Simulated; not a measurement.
Reaction (ligand exchange at a B–C bond): `CCB(C)O` + CH₃NH₂ → `CNB(C)O` + `CC`

Gas-phase electronic energies from the program, PBE0-D4/def2-TZVP geometries. CCSD(T)/CBS is the MP2 limit (def2-TZVPP, def2-QZVPP) plus CCSD(T) − MP2 in def2-TZVPP, frozen cores. This one scheme is used for every species. DFT in def2-TZVPP. B3LYP here is the variant with VWN-RPA as its local correlation; programs differ in this. One conformer a species, not always the lowest.

| level | ΔE (kJ/mol) |
| --- | --- |
| r2SCAN-D4 | -112.1 |
| B3LYP-D4 | -114.9 |
| r2SCAN | -112.2 |
| B3LYP | -115.7 |
| HF/def2-TZVPP | -117.7 |
| SCS-MP2/def2-TZVPP | -112.6 |
| HF/def2-QZVPP | -117.6 |
| MP2/CBS(def2) | -111.3 |

What does CCSD(T)/CBS give? (Best estimate.)

The program gave: -109.6 kJ/mol. The listed levels differ from it by -2.5, -5.3, -2.6, -6.1, -8.1, -3.0, -8.0, -1.7 kJ/mol.

Largest T1 diagnostic among the species: 0.011.

In def2-TZVPP, CCSD(T) changes the Hartree–Fock value by +7.1 kJ/mol (the triples alone add +0.4 kJ/mol) and MP2 changes it by +5.4 kJ/mol.

CCSD(T)/CBS has its own doubt, a few kJ/mol and more with outer-core shells, so smaller differences from it don't rank the levels.

Wall times of runs on species here (7 to 14 atoms): PBE0-D4/def2-TZVPP single point (4 runs), 0.65 to 3 s each on 2 to 4 threads; CCSD(T)/def2-QZVPP single point, 4.8 min on 2 threads. They ran on Arm Neoverse V2 or Intel Xeon Platinum 8375C (where recorded). Some hosts were shared, so the times are rough. The program was a development build.
